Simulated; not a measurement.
The iodine ion I2+, 51 electrons, occupied as [Kr] 4d10 5s2 5p1 6s2 (not the ground configuration). Calculated with a radial shooting solver on a logarithmic mesh with Libxc functionals: Dirac Kohn-Sham, exchange-only B88, spin-unpolarised, spherical densities, point nucleus; open shells fill j = l - 1/2 first.

Spin-orbit splittings of the eigenvalues, e(l+1/2) - e(l-1/2), with zeta = 2 splitting/(2l+1) and mean radii in bohr:

| shell | occ. | splitting (eV) | zeta (eV) | <r> j=l-1/2 | <r> j=l+1/2 |
|---|---|---|---|---|---|
| 2p | 6 | 298.9 | 199.3 | 0.09845 | 0.1041 |
| 3p | 6 | 56.24 | 37.49 | 0.3040 | 0.3156 |
| 3d | 10 | 11.83 | 4.731 | 0.2865 | 0.2901 |
| 4p | 6 | 11.00 | 7.331 | 0.7719 | 0.8001 |
| 4d | 10 | 1.733 | 0.6933 | 0.9089 | 0.9199 |
| 5p | 1 | 1.503 | 1.002 | 2.053 | 2.125 |

Run time: the calculation behind this needed 0.14 s (wall time) on one thread of Arm Neoverse V2. The host was shared with other jobs, which can slow a run.
